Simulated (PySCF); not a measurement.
Isomers of C6H12O2, from PBE0-D3(BJ)/def2-SVP geometry optimisation, gas phase in PySCF 2.14.0. One conformer each, no zero-point energy, no frequencies.

Question: Which isomer lies lower at this level?
A. `[CH3:1][CH2:2][C@@H:3]([CH3:4])[CH2:5][C:6](=[O:7])[OH:8]` with C1–C2–C3–C4 64°, C2–C3–C5–C6 71°, C3–C5–C6–O7 8°, C5–C6–O8–H -179° (3-methylvaleric acid): A = 3401, B = 1149, C = 954.9 MHz, dipole 1.35 D
B. `[CH3:1][CH2:2][C:3]([CH3:4])([CH3:5])[O:6][CH:7]=[O:8]` with C1–C2–C3–C4 -61°, C2–C3–O6–C7 61°, C3–O6–C7–O8 0° (1,1-dimethylpropyl formate): A = 2441, B = 1849, C = 1467 MHz, dipole 2.00 D

Answer: A. That is 3-methylvaleric acid, `CC[C@@H](C)CC(=O)O`, 11.4 kcal/mol below the other.

| SMILES | mapped SMILES | E (Eh) | relative (kcal/mol) | relative (kJ/mol) | dipole (D) |
| --- | --- | --- | --- | --- | --- |
| CC[C@@H](C)CC(=O)O | [CH3:1][CH2:2][C@@H:3]([CH3:4])[CH2:5][C:6](=[O:7])[OH:8] | -385.63176 | 0.0 | 0.0 | 1.35 |
| CCC(C)(C)OC=O | [CH3:1][CH2:2][C:3]([CH3:4])([CH3:5])[O:6][CH:7]=[O:8] | -385.61364 | 11.4 | 47.6 | 2.00 |

As drawn, the lower has an O–H bond, which the higher lacks.

Run times: of two timed runs behind this (PBE0-D3(BJ)/def2-SVP geometry optimisation; inputs of 20 atoms), the shorter took 84 s of wall time and the longer 4.9 min, on one thread of Arm Neoverse V1 (where recorded). Some hosts were shared, so the times are rough.
